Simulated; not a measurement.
Values are calculated unless marked as measured or tabulated.
Question: Coulomb parameter of the 4d shell of the cadmium ion Cd+ in the model configuration [Kr] 4d8.5 5s1 5p1.5, as a second difference U = [E(n + 1) + E(n - 1) - 2 E(n)] / (1)^2 with all orbitals relaxed. "Bare": the charge of the atom changes with n. "Screened": the 5p shell takes up the change at fixed total charge, which measures U(4d,4d) + U(5p,5p) - 2 U(4d,5p). Code: a radial shooting solver on a logarithmic mesh with Libxc functionals. Model: Dirac Kohn-Sham, LDA (Slater exchange, Perdew-Wang correlation), spin-unpolarised, spherical densities, point nucleus; open shells are shared between the two j in proportion to 2j + 1. Estimate both.

Answer: U(bare) = 13.668 eV, U(screened by 5p) = 3.938 eV, against the Slater integral F0(4d,4d) = 20.388 eV with frozen orbitals.

Timing: 5 timed runs behind this took 0.14 to 0.15 s of wall time each (median 0.15 s), on one thread (processor not recorded).
